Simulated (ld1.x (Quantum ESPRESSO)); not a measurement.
**Fr (Z = 87): TM semilocal pseudisation with LDA (PZ), scalar-relativistic reference atom.**

| Item | Value |
| --- | --- |
| Element | francium |
| Generator | ld1.x (Quantum ESPRESSO) 7.5 |
| Type | norm-conserving Troullier–Martins (semilocal form) |
| Functional | LDA (PZ) |
| Relativity | scalar-relativistic |
| Frozen core | [Rn] |
| Valence charge | 1 |
| Reference configuration | 6d0 7s0.5 7p0.5 |
| Partial waves | 7s (bound): rc 3.20 bohr; 7p (bound): rc 4.10 bohr; 6d (bound, empty): rc 4.20 bohr |
| Local potential | the d channel |
| Core correction | Bessel-smoothed model core, default radius (core density twice the valence density) |

All-electron outer shells of the reference configuration (LDA (PZ), scalar-relativistic, ld1.x):

```tsv
shell	level (eV)	outermost node (bohr)	outermost maximum (bohr)
6s	-29.47	0.88	1.58
6p	-13.09	1.01	1.93
7s	-2.75	2.11	4.41
7p	-1.03	2.78	6.92
6d	-0.75	1.29	3.89
```

Calculated quality:

```
Cutoffs needed           : 6 Ry and 8 Ry (the cutoffs (Ry, on a coarse ladder) from which the occupation-weighted sum of valence levels, in a spherical-Bessel basis at the reference potential, stays within 10 and 1 mRy of its value at 400 Ry)
Ghost test               : no extra level below or beside the all-electron valence levels (s, p, d tested); the semilocal form is local in each channel, so this says nothing of the separable form that plane-wave codes build from it (spherical-Bessel basis up to 400 Ry, 20 bohr box)
Largest excitation error : -4.0 meV (all-electron minus pseudo) for 6d0 7s1 7p0, out of 5 test configurations
```

Generation and tests took about 2.9 s on one core of a shared server CPU.
